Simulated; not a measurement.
Species: Bk V. Configuration: [Rn] 5f7. All-electron calculation, Dirac Kohn-Sham, B86b exchange with PBE correlation, spin-unpolarised, spherical densities, point nucleus; open shells are shared between the two j in proportion to 2j + 1. Program: a radial shooting solver on a logarithmic mesh with Libxc functionals.

Spin-orbit splittings of the eigenvalues, e(l+1/2) - e(l-1/2), with zeta = 2 splitting/(2l+1) and mean radii in bohr:

shell  occ.  splitting (eV)  zeta (eV)  <r> j=l-1/2  <r> j=l+1/2
2p        6            5003       3335      0.04175      0.05270
3p        6            1169      779.3       0.1270       0.1467
3d       10           229.3      91.72       0.1261       0.1317
4p        6           312.9      208.6       0.2909       0.3287
4d       10           56.34      22.54       0.3234       0.3344
4f       14           15.33      4.380       0.3189       0.3242
5p        6           78.87      52.58       0.6213       0.7008
5d       10           11.81      4.723       0.7705       0.7976
5f        7           1.687     0.4820        1.102        1.128
6p        6           13.95      9.301        1.426        1.637
6d        0           1.316     0.5264        2.135        2.211
7p        0           2.956      1.971        3.181        3.525

Time and hardware: the calculation behind this needed 0.19 s (wall time) on one thread (processor not recorded).
